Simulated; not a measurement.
Program: an electronic-structure code.

Input file:

```yaml
crystal:
  periodic: [false, false, false]
  atoms:
    - { symbol: In, position_ang: [0.072953, -0.278407, 0.038629] }
    - { symbol: O, position_ang: [-0.522906, 0.543096, 1.848952] }
    - { symbol: H, position_ang: [-0.808418, -0.17308, 2.582682] }
    - { symbol: Cl, position_ang: [1.770822, 0.322989, -1.369821] }
    - { symbol: Cl, position_ang: [-1.812535, 0.196945, -1.171752] }
basis:
  gaussian: { orbitals: def2-SVP }
hamiltonian:
  xc: b3lyp
md:
  timestep: 0.5
  n_steps: 25
  ensemble: nvt_langevin
  initial_velocities: maxwell_boltzmann
  seed: 626546
```

Launched with:

```bash
$ dft run input.yaml --threads 1 --pin off --max-ram 2048MiB --backend cpu --events-out ev --progress --plain --runs-dir out
```

Task: Does this input run?

Result: The program refused the input.

```
Error: invalid value for `md.temperature`: is required — the nvt_* ensembles, npt_langevin and the maxwell_boltzmann velocity draw need a target temperature in K
```

Cost: the B3LYP/def2-SVP dynamics run behind this (5 atoms in its input) lasted 0.06 s of wall time on one thread of AMD EPYC 7R43 (Zen 3). The host was shared, and the program was a development build.
